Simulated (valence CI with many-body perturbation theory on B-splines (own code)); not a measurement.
The numbers below are computed, except where a source is named.
**Ladder of approximations for Fl CII**

Level of theory: relativistic CI+MBPT: three valence electrons over a frozen Dirac-Fock core [Ne], a basis of 11 s, 11 p, 9 d, 7 f, 5 g, 2 h, 1 i functions for each j, with the one-electron correlation potential Σ1 (screened to all orders), the two-electron term Σ2, the three-electron term Σ3, Breit, model QED; selected single and double excitations, second order for the rest (own B-spline code, finite nucleus).

The last digits are not significant, and no measured levels were compared; by estimate large intervals hold to a few tenths of a per cent, small ones and those within an open d or f shell to about a per cent. The start configuration was taken from a lighter ion of the sequence.

Each rung adds one term. CI alone is the Dirac-Coulomb CI over the frozen core; QED comes last and gives the full result, which names the levels. Energies are above (3s^2 3p1/2) J=1/2 on the same rung, in Ry.

Levels are named by their leading jj configuration (3d3/2^4 stands for four electrons in 3d with j = 3/2), which in mixed levels can hold well under half, so a name can repeat and another be missing. Letters in brackets count levels of one name in rising energy.

```csv
Level,CI alone,+ Σ1,+ Σ2,+ Σ3,+ Breit,Full
(3s 3p1/2^2) J=1/2,23.92,23.88,23.86,23.86,25.69,24.24
(3s^2 3p3/2) J=3/2,249.40,249.46,249.49,249.48,246.78,246.71
(3s 3p1/2 3p3/2) J=3/2 [a],268.93,268.95,269.00,269.00,268.00,266.51
(3s 3p1/2 3p3/2) J=5/2,271.63,271.65,271.67,271.68,270.42,268.91
(3s 3p1/2 3p3/2) J=3/2 [b],273.61,273.63,273.65,273.65,272.08,270.86
(3s 3p1/2 3p3/2) J=1/2,275.29,275.32,275.30,275.30,274.31,272.80
(3s^2 3d3/2) J=3/2,280.64,280.67,280.62,280.62,278.37,277.47
(3s 3p1/2 3d3/2) J=3/2 [a],295.82,295.81,295.84,295.84,295.03,292.94
(3s 3p1/2 3d3/2) J=5/2,298.95,298.94,298.95,298.94,297.69,295.66
(3p1/2^2 3p3/2) J=3/2,298.19,298.17,298.16,298.16,298.27,295.66
(3s 3p1/2 3d3/2) J=1/2,302.72,302.71,302.67,302.67,301.75,299.72
(3s 3p1/2 3d3/2) J=3/2 [b],304.50,304.48,304.43,304.42,303.87,301.57
(3s^2 3d5/2) J=5/2,323.18,323.24,323.23,323.23,319.73,319.22
(3p1/2^2 3d3/2) J=3/2,324.96,324.91,324.88,324.88,325.74,322.27
(3s 3p1/2 3d5/2) J=5/2 [a],343.10,343.12,343.12,343.12,341.39,339.44
(3s 3p1/2 3d5/2) J=7/2,345.55,345.57,345.56,345.56,343.47,341.52
(3s 3p1/2 3d5/2) J=5/2 [b],346.79,346.81,346.80,346.79,344.90,342.96
(3s 3p1/2 3d5/2) J=3/2,346.89,346.91,346.89,346.89,345.20,343.25
(3p1/2^2 3d5/2) J=5/2,371.76,371.74,371.69,371.69,371.70,368.31
(3s 3p3/2^2) J=5/2,519.99,520.07,520.13,520.13,516.28,514.71
(3s 3p3/2^2) J=1/2,524.67,524.75,524.78,524.78,521.18,519.61
(3s 3p3/2^2) J=3/2,525.67,525.76,525.76,525.76,522.04,520.47
(3s 3p3/2 3d3/2) J=5/2 [a],545.10,545.15,545.19,545.19,542.15,539.64
(3p1/2 3p3/2^2) J=3/2,546.13,546.17,546.19,546.19,543.67,540.97
(3s 3p3/2 3d3/2) J=1/2 [a],548.01,548.05,548.08,548.08,544.88,542.69
(3s 3p3/2 3d3/2) J=3/2 [a],548.58,548.63,548.65,548.64,545.26,542.93
(3p1/2 3p3/2^2) J=1/2,548.85,548.89,548.91,548.91,546.11,543.46
(3s 3p3/2 3d3/2) J=7/2,549.74,549.79,549.81,549.81,545.73,543.64
(3s 3p3/2 3d3/2) J=5/2 [b],549.87,549.92,549.92,549.92,546.54,544.14
(3s 3p3/2 3d3/2) J=3/2 [b],553.62,553.67,553.64,553.64,549.98,547.80
(3s 3p3/2 3d3/2) J=5/2 [c],554.86,554.90,554.87,554.86,551.29,549.01
```

How does the ionisation energy move along the ladder, and which term matters most?

CI alone 20680, + Σ1 20681, + Σ2 20682, + Σ3 20682, + Breit 20624, + QED 20617 eV. The largest step is Breit, -57 eV.

Run time: the run behind this took 1.7 min of wall time on one thread of Arm Neoverse V1. The host was shared with other jobs, which can slow a run.
